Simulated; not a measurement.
One change: `C[CH2][Mg][NH2]` becomes `C[CH2][MgH]`.

PBE0-D4/def2-TZVP geometries, multiplicity 1. Each molecule was computed in one conformer, which needn't be the lowest.

```json
{"property": "size of the dipole moment (B3LYP/def2-TZVPP) / D", "`C[CH2][Mg][NH2]`": "0.28"}
{"property": "LUMO energy (PBE0/def2-TZVPP) / eV", "`C[CH2][Mg][NH2]`": "-0.64"}
{"property": "HOMO–LUMO gap (PBE0/def2-TZVPP) / eV", "`C[CH2][Mg][NH2]`": "5.49"}
{"property": "HOMO–LUMO gap (ωB97M-V/def2-TZVPP) / eV", "`C[CH2][Mg][NH2]`": "9.03"}
{"property": "ideal-gas entropy at 298 K and 1 bar (rigid rotor, harmonic PBE0-D4/def2-TZVP) / J/(mol·K)", "`C[CH2][Mg][NH2]`": "359"}
{"property": "LUMO energy (B3LYP/def2-TZVPP) / eV", "`C[CH2][Mg][NH2]`": "-0.91"}
```

(1) What does the change do to each property? (An estimate is asked.)

Answers

(1) Computed: 
| property | `C[CH2][MgH]` | shift |
| --- | --- | --- |
| size of the dipole moment (B3LYP/def2-TZVPP) / D | 0.56 | 0.28 |
| LUMO energy (PBE0/def2-TZVPP) / eV | -0.31 | 0.33 |
| HOMO–LUMO gap (PBE0/def2-TZVPP) / eV | 6.03 | 0.54 |
| HOMO–LUMO gap (ωB97M-V/def2-TZVPP) / eV | 9.32 | 0.29 |
| ideal-gas entropy at 298 K and 1 bar (rigid rotor, harmonic PBE0-D4/def2-TZVP) / J/(mol·K) | 297 | -62 |
| LUMO energy (B3LYP/def2-TZVPP) / eV | -0.56 | 0.35 |

With PBE0 the HOMO falls by 0.21 eV and the LUMO rises by 0.33 eV, so the gap widens by about 0.54 eV. PBE moves the HOMO by -0.42 eV and ωB97M-V by 0.03 eV. The zero-point energy changes by -50.0 kJ/mol with -6 modes. Dipoles are sizes alone; their direction can turn. Modes under 60 cm⁻¹, often nearly free rotors, make the harmonic entropy too high.

B3LYP here is the variant with VWN-RPA as its local correlation; programs differ in this.

Wall-clock times of runs on species here (9 to 11 atoms): PBE0-D4/def2-TZVPP single point (2 runs), 1.9 to 2.1 s each; B97M-V/def2-TZVPP single point (2 runs), 5.5 to 7 s each; wB97M-V/def2-TZVPP single point (2 runs), 6 to 8 s each; PBE0-D4/def2-TZVP relaxation (2 runs), 12 to 13 s each; PBE0-D4/def2-TZVP vibrational analysis (2 runs), 59 to 91 s each. They ran on 2 to 4 threads of AMD EPYC 7R13 or Arm Neoverse V2. The hosts were shared, so the times are rough. The program was a development build.
